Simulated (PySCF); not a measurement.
**Pa⁶¹⁺ (protactinium, charge +61) across methods**

[Ar] 3d10 4s2, closed-shell 1S. All numbers are calculated (PySCF 2.14, the non-relativistic Hamiltonian (point nucleus), in an uncontracted even-tempered set (17 s from 9.8 bohr⁻², ratio 2.5; 11 p from 13 bohr⁻², ratio 2.5; 7 d from 23 bohr⁻², ratio 2.5; 4 f from 56 bohr⁻², ratio 2.7; 4 g from 84 bohr⁻², ratio 2.7)). The B2PLYP total includes its PT2 part (frozen core); its orbital energies are those of the SCF part.

```
method  E (hartree)  mean ε 3p (eV)  mean ε 3d (eV)  mean ε 4s (eV)  Σ⟨r²⟩ (bohr²)   ⟨S²⟩
r2SCAN    -21887.47         -7416.3         -6953.2         -3920.1         0.7489  0.000
  PBE0    -21887.03         -7429.2         -6967.2         -3927.6         0.7486  0.000
   LDA    -21875.94         -7398.3         -6942.9         -3922.0         0.7489  0.000
  MN15    -21889.90         -7386.3         -6942.8         -3925.6         0.7501  0.000
   PBE    -21886.67         -7400.5         -6943.8         -3921.5         0.7486  0.000
B2PLYP    -21887.83         -7460.5         -6992.5         -3934.4         0.7487  0.000
```

Task: Estimate the same row for UHF.

Result: E (hartree) = -21886.36605; mean ε 3p (eV) = -7513.2; mean ε 3d (eV) = -7034.9; mean ε 4s (eV) = -3944.6; Σ⟨r²⟩ (bohr²) = 0.7488; ⟨S²⟩ = 0.000.

A non-relativistic calculation at this Z misses sizeable relativistic shifts. Spin-orbit coupling, which splits the p, d and f shells strongly at this Z, is absent.

Cost: 7 timed runs behind this needed 2.1 to 23 s of wall time each (median 6.9 s), on one thread of Arm Neoverse N1. The hosts were shared with other jobs, which can slow a run. Work shared with other runs, such as the integrals, isn't counted.
